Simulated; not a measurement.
All-electron atom: the lawrencium ion Lr69+ in [Ar] 3d10 4s2 4p4. Calculated with a radial shooting solver on a logarithmic mesh with Libxc functionals: scalar-relativistic Kohn-Sham, PBE, spin-polarised, spherical densities, finite nucleus; open shells are filled with parallel spins first (spin-orbit coupling, left out, can overturn this in heavy ions); Fermi nuclear charge, rms radius 5.95 fm (estimated from 0.836 A^(1/3) + 0.57 fm).

Unscreened Slater integrals over Kohn-Sham orbitals (cm^-1). They are taken over the spin-up orbitals. Empty in this configuration: 4d.

integral,value
"F0(4p,4p)",761770
"F2(4p,4p)",392420
"F0(4p,4s)",783590
"G1(4p,4s)",516380
"F0(4p,3d)",960190
"F2(4p,3d)",287150
"G1(4p,3d)",92576
"G3(4p,3d)",94827
"F0(4p,4d)",765000
"F2(4p,4d)",387550
"G1(4p,4d)",477630
"G3(4p,4d)",307600
"F0(4s,4s)",808860
"F0(4s,3d)",1003300
"G2(4s,3d)",103960
"F0(4s,4d)",788020
"G2(4s,4d)",389650
"F0(3d,3d)",1697300
"F2(3d,3d)",871670
"F4(3d,3d)",562520
"F0(3d,4d)",979880
"F2(3d,4d)",305980
"F4(3d,4d)",156920
"G0(3d,4d)",95779
"G2(3d,4d)",125460
"G4(3d,4d)",99871
"F0(4d,4d)",771240
"F2(4d,4d)",389960
"F4(4d,4d)",266420

Derived for the open shells (J is the average intra-shell exchange parameter used in DFT+U). 4p: J = F2/5 = 78480 cm^-1.

Timing: the calculation behind this took 0.17 s on one thread (processor not recorded).
